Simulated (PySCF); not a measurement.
A species of formula C7H13PS has this rotational fingerprint, computed with PBE0/pcSseg-1 in PySCF (dipole) on a GFN2-xTB geometry, gas phase:

```
Rotational constants : A = 2366, B = 603.5, C = 560.9 MHz
Dipole components    : |μa| = 0.79 D, |μb| = 0.28 D, |μc| = 0.13 D
Inertial defect      : -149.96 u·Å²
κ                    : -0.95
```

Question: Which structure is it? (One computed conformer of each.)
A. `[CH2:1]=[CH:2][C@@H:3]1[C@@H:4]([CH3:5])[CH2:6][P@@:7]1([CH3:8])=[S:9]` with C1–C2–C3–C4 -150°, C2–C3–C4–C5 97°, C3–C4–C6–P7 18°, C4–C6–P7–C8 89°, C2–C3–P7–C6 137°
B. `[CH3:1][CH2:2][C:3]1=[CH:4][CH2:5][P@@:6]([CH3:7])(=[S:8])[CH2:9]1` with C1–C2–C3–C4 101°, C3–C4–C5–P6 18°, C4–C5–P6–C7 82°, C5–P6–C9–C3 23°, C2–C3–C9–P6 161°
C. `[CH2:1]1[CH2:2][P:3]([CH:4]2[CH2:5][CH2:6]2)[CH2:7][CH2:8][S:9]1` with C2–P3–C4–C5 -165°, S9–C1–C2–P3 72°, C1–C2–P3–C4 -164°, P3–C4–C5–C6 108°, C2–P3–C7–C8 65°
D. `C12CCP(=S)(CC1)CC2`
E. `[CH3:1][S:2][CH2:3][P:4]1[CH:5]=[C:6]1[CH:7]([CH3:8])[CH3:9]` with C1–S2–C3–P4 66°, S2–C3–P4–C5 31°, C5–C6–C7–C8 -8°
F. `[CH3:1][CH2:2][C:3]1=[CH:4][P@:5]([CH3:6])(=[S:7])[CH2:8][CH2:9]1` with C1–C2–C3–C4 98°, C3–C4–P5–C6 -98°, C4–P5–C8–C9 -18°, P5–C8–C9–C3 22°, C2–C3–C9–C8 163°

Answer: E. It is CSCP1C=C1C(C)C, a near-prolate asymmetric top, point group C1. The candidates at the same level (rigid rotor, commonest isotopes):

```json
{"SMILES": "CCC1=C[P@](C)(=S)CC1", "A (MHz)": "2120", "B (MHz)": "689.6", "C (MHz)": "635.6", "μa (D)": "4.41", "μb (D)": "3.54", "μc (D)": "0.31", "Δ (u·Å²)": "-176.14", "point group": "C1", "rotor": "near-prolate asymmetric top"}
{"SMILES": "CSCP1C=C1C(C)C", "A (MHz)": "2366", "B (MHz)": "603.5", "C (MHz)": "560.9", "μa (D)": "0.79", "μb (D)": "0.28", "μc (D)": "0.13", "Δ (u·Å²)": "-149.96", "point group": "C1", "rotor": "near-prolate asymmetric top"}
{"SMILES": "CCC1=CC[P@@](C)(=S)C1", "A (MHz)": "2378", "B (MHz)": "673.3", "C (MHz)": "652.7", "μa (D)": "4.88", "μb (D)": "0.01", "μc (D)": "1.76", "Δ (u·Å²)": "-188.86", "point group": "C1", "rotor": "near-prolate asymmetric top"}
{"SMILES": "S=P12CCC(CC1)CC2", "A (MHz)": "2169", "B (MHz)": "934.2", "C (MHz)": "934.0", "μa (D)": "5.44", "μb (D)": "0.00", "μc (D)": "0.00", "Δ (u·Å²)": "-232.93", "point group": "C3", "rotor": "prolate symmetric top"}
{"SMILES": "C=C[C@@H]1[C@@H](C)C[P@@]1(C)=S", "A (MHz)": "1370", "B (MHz)": "939.6", "C (MHz)": "744.3", "μa (D)": "3.78", "μb (D)": "0.78", "μc (D)": "2.65", "Δ (u·Å²)": "-227.83", "point group": "C1", "rotor": "asymmetric top"}
{"SMILES": "C1CP(C2CC2)CCS1", "A (MHz)": "2862", "B (MHz)": "676.3", "C (MHz)": "593.0", "μa (D)": "1.55", "μb (D)": "0.00", "μc (D)": "0.34", "Δ (u·Å²)": "-71.58", "point group": "Cs", "rotor": "near-prolate asymmetric top"}
```

`C=C[C@@H]1[C@@H](C)C[P@@]1(C)=S` has B 56 % too high; `CCC1=CC[P@@](C)(=S)C1` has C 16 % too high; `C1CP(C2CC2)CCS1` has A 21 % too high; `CCC1=C[P@](C)(=S)CC1` has B 14 % too high; `S=P12CCC(CC1)CC2` has C 67 % too high. No structure here is proved a minimum.

Cost: 6 timed runs behind this (PBE0/pcSseg-1 NMR shielding; inputs of 22 atoms) took 46 s to 2.7 min of wall time each (median 2.2 min), on one thread (processor not recorded).
